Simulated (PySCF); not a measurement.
**Vertical ionisation of several complexes**

Computed with PySCF 2.14.0, PBE0, def2-SVP on the ligands and scalar-relativistic core potentials on the metal (def2; Stuttgart 1997 for actinides; CRENBL for Ra), no spin-orbit coupling, vacuum. One electron is taken off at the relaxed geometry; the lower of the one or two spin states computed is given. Charges are Mulliken's.

| compound | state | point group | M–first ligand (Å) | ionisation energy (eV) | −ε(HOMO) (eV) | state after | change of charge on M (e) | spin on M after (e) |
| --- | --- | --- | --- | --- | --- | --- | --- | --- |
| [ThCl2]2+ | singlet | C2v | 2.404 | 22.14 | 19.88 | doublet | 0.36 | -0.11 |
| [Ra(H2O)3]2+ | singlet | D3 | 2.738 | 19.90 | 17.91 | doublet | 0.11 | -0.02 |
| [Yb(NH3)]2+ | singlet | C3v | 2.418 | 22.12 | 18.33 | doublet | 0.62 | 0.61 |
| [Th(OH)2]2+ | singlet | C2v | 1.972 | 23.16 | 20.74 | doublet | 0.44 | -0.09 |

Problem. What follows for compound [Pb(H2CO)]2+, state singlet, point group C2v, M–first ligand (Å) 2.251?

Solution. ionisation energy (eV): 21.70, −ε(HOMO) (eV): 19.09, state after: doublet, change of charge on M (e): 0.21, spin on M after (e): 0.00.

One start shape was tried for each compound. Distances are means of the shortest metal–ligand contacts. Open shells may have lower solutions than those found. Not shown here to be minima: [Ra(H2O)3]2+. Where the spin on M lies well between 0 and 1 the hole is shared, which such functionals overdo.

Run times: 16 timed runs behind this (inputs of 3 to 10 atoms) needed 0.8 to 98 s of wall time each (median 14 s), on 2 threads of various Arm Neoverse and Intel Xeon processors. The hosts were shared with other jobs, which can slow a run.
